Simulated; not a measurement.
Kinetic energies: the exact non-interacting value of the Kohn-Sham orbitals and orbital-free approximations, in hartree. Species: Hg+ [Xe] 4f14 5d10 6s1; Rb4+ [Ar] 3d10 4s2 4p3; Ag [Kr] 4d10 5s1; Tc2+ [Kr] 4d5; Cn [Rn] 5f14 6d10 7s2. Calculated with a radial shooting solver on a logarithmic mesh with Libxc functionals: non-relativistic Kohn-Sham, PBE, spin-polarised, spherical densities, point nucleus. Every spin shell is full or empty, so the densities are truly spherical. Functionals are evaluated on that one density, not self-consistently.

exact: Hg+ 18408.0; Rb4+ 2933.74; Ag 5197.38; Tc2+ 4203.72; Cn 40936.4
Thomas-Fermi: Hg+ 17557; Rb4+ 2762.7; Ag 4917.5; Tc2+ 3971.3; Cn 39245
TF + vW: Hg+ 24075; Rb4+ 4113.8; Ag 7121.5; Tc2+ 5809.0; Cn 52180
TF + vW/9: Hg+ 18282; Rb4+ 2912.9; Ag 5162.4; Tc2+ 4175.5; Cn 40682
TF + vW/5: Hg+ 18861; Rb4+ 3032.9; Ag 5358.3; Tc2+ 4338.8; Cn 41832
APBEK: Hg+ 18416; Rb4+ 2937.2; Ag 5204.3; Tc2+ 4209.8; Cn 40958
revAPBEK: Hg+ 18441; Rb4+ 2943.5; Ag 5213.9; Tc2+ 4218.0; Cn 41005
Perdew 92: Hg+ 18283; Rb4+ 2913.1; Ag 5162.8; Tc2+ 4175.9; Cn 40685
Thakkar: Hg+ 18264; Rb4+ 2919.6; Ag 5169.2; Tc2+ 4182.5; Cn 40583
Pearson: Hg+ 18253; Rb4+ 2902.8; Ag 5149.0; Tc2+ 4163.5; Cn 40634
PG1: Hg+ 20691; Rb4+ 3435.4; Ag 6000.6; Tc2+ 4878.6; Cn 45399
DePristo-Kress: Hg+ 18371; Rb4+ 2931.6; Ag 5193.3; Tc2+ 4201.3; Cn 40855
Ernzerhof: Hg+ 18320; Rb4+ 2922.9; Ag 5177.3; Tc2+ 4188.4; Cn 40754

Cost: 5 timed runs behind this took 0.19 to 0.4 s of wall time each (median 0.24 s), on one thread (processor not recorded).
